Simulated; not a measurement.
The numbers below are computed, except where a source is named.
Q: Ra57+, 31 electrons, occupied as [Ar] 3d10 4s2 4p1 (the NIST ground configuration). Level of theory: Dirac Kohn-Sham, relativistic LDA (MacDonald-Vosko exchange, VWN5 correlation), spin-unpolarised, spherical densities, finite nucleus; open shells fill j = l - 1/2 first; Fermi nuclear charge, rms radius 5.7211 fm (a radial shooting solver on a logarithmic mesh with Libxc functionals).

Spin-orbit splittings of the eigenvalues, e(l+1/2) - e(l-1/2), with zeta = 2 splitting/(2l+1) and mean radii in bohr:

| shell | occ. | splitting (eV) | zeta (eV) | <r> j=l-1/2 | <r> j=l+1/2 |
|---|---|---|---|---|---|
| 2p | 6 | 3042 | 2028 | 0.04933 | 0.05890 |
| 3p | 6 | ? | ? | 0.1456 | 0.1617 |
| 3d | 10 | 153.9 | 61.54 | 0.1392 | 0.1441 |
| 4p | 1 | 252.5 | 168.4 | 0.3004 | 0.3230 |
| 4d | 0 | 54.24 | 21.70 | 0.3077 | 0.3139 |

Estimate the 3p splitting.

A: 724.2 eV (zeta = 482.8 eV).

The run behind this took 0.13 s on one thread (processor not recorded).
